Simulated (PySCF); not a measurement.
Isomers of C7H8F2Si, one GFN2-xTB conformer each. Single-point energies are computed at PBE0/pcSseg-1 (PySCF, gas phase, no added dispersion term), electronic only.

```tsv
SMILES	GFN2-xTB relative energy (kcal/mol)
C#CCC(=C)[SiH2]C=C(F)F	47.6
C#CCC(=C)/C=C(/F)[SiH2]F	0.0
C[C@H]1[SiH2]C=C1C#CC(F)F	37.4
C#C[C@@]1(F)[SiH2]CC=C1CF	25.4
```

Conformers: `[CH:1]#[C:2][CH2:3][C:4](=[CH2:5])[SiH2:6][CH:7]=[C:8]([F:9])[F:10]` with C2–C3–C4–C5 113°, C3–C4–Si6–C7 -171°, C4–Si6–C7–C8 -115°; `[CH:1]#[C:2][CH2:3][C:4](=[CH2:5])/[CH:6]=[C:7](/[F:8])[SiH2:9][F:10]` with C2–C3–C4–C5 116°, C3–C4–C6–C7 -141°, C6–C7–Si9–F10 29°; `[CH:1]#[C:2][C@@:3]1([F:4])[SiH2:5][CH2:6][CH:7]=[C:8]1[CH2:9][F:10]` with C7–C8–C9–F10 5°, C2–C3–Si5–C6 111°, C3–Si5–C6–C7 9°, Si5–C6–C7–C8 -6°, C2–C3–C8–C7 -114°.

Q: What does PBE0/pcSseg-1 give for the same structures?

A: 
```tsv
SMILES	PBE0/pcSseg-1 E (Eh)	PBE0/pcSseg-1 (kcal/mol)	GFN2-xTB (kcal/mol)	point group
C#CCC(=C)/C=C(/F)[SiH2]F	-759.96548	0.0	0.0	C1
C#C[C@@]1(F)[SiH2]CC=C1CF	-759.93498	19.1	25.4	C1
C[C@H]1[SiH2]C=C1C#CC(F)F	-759.92824	23.4	37.4	C1
C#CCC(=C)[SiH2]C=C(F)F	-759.91936	28.9	47.6	C1
```

Both levels put the same isomer lowest; measured from each level's own lowest isomer, the values differ by up to 18.7 kcal/mol (C#CCC(=C)[SiH2]C=C(F)F: 47.6 against 28.9). As drawn, the lowest has an Si–F bond, which the highest lacks; the highest has two fluorines on one carbon, which the lowest lacks.

Q: Which frontier levels, dipoles and rotational constants go with these structures?

A: 
```csv
SMILES,"HOMO (eV, PBE0/pcSseg-1)",LUMO (eV),dipole (D),"A, B, C (MHz)"
C#CCC(=C)/C=C(/F)[SiH2]F,-7.11,-1.33,0.81,"1884, 642.7, 517.3"
C#C[C@@]1(F)[SiH2]CC=C1CF,-7.51,-0.55,2.31,"1375, 1004, 747.9"
C[C@H]1[SiH2]C=C1C#CC(F)F,-7.49,-1.68,2.65,"2854, 427.7, 402.3"
C#CCC(=C)[SiH2]C=C(F)F,-7.74,-0.48,1.58,"2231, 509.4, 463.3"
```

Cost: 4 timed runs behind this (PBE0/pcSseg-1 NMR shielding; inputs of 18 atoms) took 77 to 99 s of wall time each, on one thread of Arm Neoverse N1 or Intel Xeon at 2.7 GHz. The hosts were shared, so the times are rough.
